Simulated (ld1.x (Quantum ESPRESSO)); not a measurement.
## Scattering properties, ultrasoft potential for berkelium

berkelium (Bk), ultrasoft, made with ld1.x (Quantum ESPRESSO) 7.5 (PBE, scalar-relativistic). Core [Xe] 4f14 5d10, reference 5f9 6s2 6p6 6d0 7s1.5 7p0 (charge +0.5). Waves: 6s (bound): rcut 1.70, rcutus 2.15 bohr; 7s (bound): rcut 1.70, rcutus 2.15 bohr; 6p (bound): rcut 2.20, rcutus 2.85 bohr; 7p (bound, empty): rcut 2.20, rcutus 2.85 bohr; 6d (bound, empty): rcut 2.35, rcutus 2.65 bohr; 6d channel at 0.45 Ry: rcut 2.35, rcutus 2.65 bohr; 5f (bound): rcut 0.75, rcutus 1.00 bohr; 5f channel at -0.1 Ry: rcut 0.75, rcutus 1.00 bohr. Local part: all-electron potential smoothed inside 1.40 bohr (lloc = -1). Core correction: none. Augmentation charge: built from norm-conserving waves at rcut, not smoothed further.

The phase is arctan(r·u′/u) with u = r·R(r), unwrapped; energies in Ry, scanned from -6 to 5 Ry. A pole is an energy at which the radial function vanishes at the test radius. The pseudo phase is shifted by a multiple of π to meet the all-electron one at the reference energy, and phase errors are pseudo minus all-electron; the curves can meet again beyond the range given. Levels narrower than the energy grid can be missing from the lists of poles.

| channel | radius (bohr) | reference energy (Ry) | poles, all-electron | poles, pseudo | unbroken range about the reference energy with phases within 0.05 rad | phase error 1 Ry above the reference energy (rad) |
| --- | --- | --- | --- | --- | --- | --- |
| s | 3.10 | -0.48 | -4.21, 1.65 | -4.28, 2.79 | not even at the reference energy | +0.266 |
| p | 3.10 | -0.21 | -1.83, 3.41 | -1.89, -1.00, -0.53 | not even at the reference energy | +1.349 |
| d | 3.10 | -0.26 | 0.59 | 0.53, 4.39 | not even at the reference energy | -0.015 |
| f | 3.10 | -0.49 | -0.44, 3.44 | -0.52, 3.36 | not even at the reference energy | -0.024 |

A Bessel basis up to 400 Ry misses an occupied level by 0.08 Ry, so cutoffs and ghosts were not judged. Its overlap operator is not positive definite in a basis up to 400 Ry (lowest eigenvalue s -0.05, p -0.60), so the file is unfit for use: the generalised eigenproblem breaks down once the basis is large enough, and its test numbers describe a broken file. The potential misses its own reference levels by up to 1.1 eV, so it is not fit for use.

Phases in the f channel:

| E (Ry) | all-electron | pseudo |
| --- | --- | --- |
| -6.00 | 1.443 | 1.443 |
| -5.74 | 1.440 | 1.440 |
| -5.48 | 1.438 | 1.437 |
| -5.22 | 1.434 | 1.434 |
| -4.96 | 1.431 | 1.431 |
| -4.70 | 1.428 | 1.427 |
| -4.44 | 1.424 | 1.423 |
| -4.18 | 1.420 | 1.419 |
| -3.92 | 1.415 | 1.415 |
| -3.66 | 1.410 | 1.409 |
| -3.40 | 1.405 | 1.404 |
| -3.14 | 1.399 | 1.398 |
| -2.88 | 1.392 | 1.391 |
| -2.62 | 1.384 | 1.383 |
| -2.36 | 1.375 | 1.374 |
| -2.10 | 1.365 | 1.363 |
| -1.84 | 1.353 | 1.351 |
| -1.58 | 1.337 | 1.335 |
| -1.32 | 1.317 | 1.313 |
| -1.06 | 1.287 | 1.278 |
| -0.80 | 1.225 | 1.191 |
| -0.54 | 0.265 | -1.477 |
| -0.28 | -1.770 | -1.805 |
| -0.02 | -1.861 | -1.879 |
| 0.24 | -1.930 | -1.947 |
| 0.50 | -2.016 | -2.039 |
| 0.76 | -2.149 | -2.188 |
| 1.02 | -2.393 | -2.470 |
| 1.28 | -2.895 | -3.046 |
| 1.54 | -3.636 | -3.772 |
| 1.80 | -4.125 | -4.192 |
| 2.06 | -4.362 | -4.397 |
| 2.32 | -4.490 | -4.512 |
| 2.58 | -4.570 | -4.586 |
| 2.84 | -4.626 | -4.638 |
| 3.10 | -4.668 | -4.678 |
| 3.36 | -4.703 | -4.712 |
| 3.62 | -4.734 | -4.742 |
| 3.88 | -4.762 | -4.771 |
| 4.14 | -4.791 | -4.800 |
| 4.40 | -4.821 | -4.832 |
| 4.66 | -4.857 | -4.870 |
| 4.92 | -4.901 | -4.919 |

Cost: the run behind this needed 4.1 s (wall time) on one thread (processor not recorded).
